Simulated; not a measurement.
The astatine anion At-, [Rn], held by a Watson sphere: a shell of charge +1 at radius R that stands for the Madelung well of a crystal (potential energy -1/R inside, -1/r outside, in hartree with lengths in bohr). All-electron calculation, scalar-relativistic Kohn-Sham, PBE, spin-unpolarised, spherical densities, finite nucleus; Fermi nuclear charge, rms radius of each element as measured or else 0.836 A^(1/3) + 0.57 fm. Program: a radial shooting solver on a logarithmic mesh with Libxc functionals. Response by self-consistent Sternheimer equations with the Hartree and adiabatic LDA kernel, the relativistic mass of each level held fixed and spin-orbit coupling left out. The sphere does not respond.

R (bohr),e(5d) (eV),e(6s) (eV),e(6p) (eV),<r> 6p (bohr),sum of <r^2> (bohr^2),X-ray form factor at sin(theta)/lambda = 0.2 1/angstrom,alpha (bohr^3)
3.24,-38.601,-18.838,-6.693,2.707,87.52,71.487,51.24
3.89,-38.073,-18.167,-6.082,2.767,90.11,71.472,59.73
5.31,-37.013,-16.986,-4.889,2.837,93.59,71.477,76.58
6.16,-36.478,-16.431,-4.322,2.856,94.69,71.480,84.35
6.52,-36.277,-16.226,-4.113,2.861,95.02,71.481,87.08
6.59,-36.240,-16.188,-4.074,2.862,95.07,71.481,87.58

Cost: 6 timed runs behind this took 0.21 to 0.22 s of wall time each (median 0.22 s), on one thread (processor not recorded).
